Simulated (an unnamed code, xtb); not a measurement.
# C2H7ClSSi: which of two isomers lies lower

Structure I is `C[Si@@H](Cl)CS`, a singlet and structure II is `C[Si@@H](S)CCl`, a singlet. Both are isolated molecules in the gas phase, relaxed with PBE-D3(BJ)/def2-SVP, each in the lowest conformer that the search found.

Quicker runs give these differences E(II) − E(I): GFN2-xTB +48.2 kJ/mol; HF/STO-3G +79.6 kJ/mol (at GFN2-xTB geometries); r2SCAN-D4/def2-SVP +57.1 kJ/mol (at GFN2-xTB geometries).

Problem. Estimate E(II) − E(I) at the level CCSD(T)/def2-SVP + ΔMP2/def2-TZVPP.

Solution. Calculated at CCSD(T)/def2-SVP + ΔMP2/def2-TZVPP: E(II) − E(I) = +59.7 kJ/mol, so structure I lies lower.

Level by level:

| level | geometry | E(II) − E(I) (kJ/mol) | departure from the last row (kJ/mol) | job, with rough time for the two |
| --- | --- | --- | --- | --- |
| GFN2-xTB | GFN2-xTB | +48.2 | −11.5 | optimisation |
| HF/STO-3G | GFN2-xTB | +79.6 | +19.8 | single point, 0.63 s |
| r2SCAN-D4/def2-SVP | GFN2-xTB | +57.1 | −2.6 | single point, 5.3 s |
| PBE-D3(BJ)/def2-SVP | PBE-D3(BJ)/def2-SVP | +56.7 | −3.0 | optimisation, 39 s |
| HF/def2-SVP | PBE-D3(BJ)/def2-SVP | +64.4 | +4.7 | part of the CCSD(T) run |
| MP2/def2-SVP | PBE-D3(BJ)/def2-SVP | +64.8 | +5.0 | part of the CCSD(T) run |
| CCSD(T)/def2-SVP | PBE-D3(BJ)/def2-SVP | +61.8 | +2.1 | single point |
| CCSD(T)/def2-SVP + ΔMP2/def2-TZVPP | PBE-D3(BJ)/def2-SVP | +59.7 |  | single point, 50 s |

As drawn, II has 1 S–Si, 1 C–Cl in place of 1 Cl–Si, 1 C–S.

The levels shown agree on the order. The largest departure from CCSD(T)/def2-SVP + ΔMP2/def2-TZVPP is that of HF/STO-3G, 19.8 kJ/mol. The last row adds to CCSD(T) the change of the MP2 difference between the two basis sets, here −2.1 kJ/mol.

With thermal terms from frequencies at re-optimised GFN2-xTB minima (ideal gas, soft modes damped towards free rotors, one conformer each, 298.15 K, 1 atm): on the last row, ΔE + ΔZPE = +58.1, ΔH = +59.0, ΔG = +56.1 kJ/mol.

The correlated steps freeze 17 core orbitals. Programs: unnamed code, xtb 6.7.1; the last row on 2 threads of AMD EPYC 7R43 64-Core Processor (Zen 3) on a shared host.

Wall times with 12 atoms in the input: unnamed code (10 runs), 0.3 to 20 s each. They ran on 2 threads of AMD EPYC 7R43 (Zen 3). Each time covers all that its run computed. The machines were shared, and the unnamed code was a development build.
